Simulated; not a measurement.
The dubnium ion Db2+ inside a hard spherical wall (all orbitals vanish at R), configuration held at [Rn] 5f14 6d2 7s1 and not refilled when levels cross. All-electron calculation, scalar-relativistic Kohn-Sham, LDA (Slater exchange, VWN5 correlation), spin-polarised, spherical densities, point nucleus; open shells are filled with parallel spins first (spin-orbit coupling, left out, can overturn this in heavy ions). Program: a radial shooting solver on a logarithmic mesh with Libxc functionals. Eigenvalues in eV for spin up, with the zero of energy where the potential of the charges vanishes at infinity; a dash marks a level that is unbound or too diffuse for the functional's potential to be trusted. A positive occupied level is held by the wall or, in an anion where self-interaction has pushed it up, behind a barrier. The pressure on the wall is -dE/dV.

R (bohr)  E (hartree)  kinetic (hartree)    e(6p)    e(5f)    e(7s)    e(6d)  e(7p, empty)  e(7d, empty)  pressure (GPa)
free      -39499.8401          50180.928  -54.982  -41.262  -21.807  -19.671       -13.387        -6.406               0
20        -39499.8401          50180.928  -54.982  -41.262  -21.807  -19.671       -13.387        -6.406        < 0.0001
15        -39499.8401          50180.928  -54.982  -41.262  -21.807  -19.671       -13.387        -6.404        < 0.0001
12        -39499.8401          50180.928  -54.982  -41.262  -21.807  -19.671       -13.387        -6.366        < 0.0001
10        -39499.8401          50180.928  -54.982  -41.262  -21.807  -19.671       -13.384        -6.197        < 0.0001
8         -39499.8399          50180.930  -54.975  -41.255  -21.800  -19.665       -13.329        -5.415         0.00949
7         -39499.8391          50180.941  -54.942  -41.220  -21.766  -19.634       -13.149        -4.263          0.0891
5         -39499.8004          50181.268  -54.208  -40.415  -20.706  -18.860       -10.203         4.347            6.53
4         -39499.6142          50182.403  -52.424  -38.395  -16.864  -16.518        -2.349        19.676            57.5
2.5       -39495.6848          50201.834  -36.159  -21.152   32.810    9.277        72.644        124.32            3550
1.5       -39437.5450          50434.574   109.03   80.687   399.78   207.25        516.08        630.45          211000

Cost: 11 timed runs behind this took 0.27 to 0.33 s of wall time each (median 0.32 s), on one thread (processor not recorded).
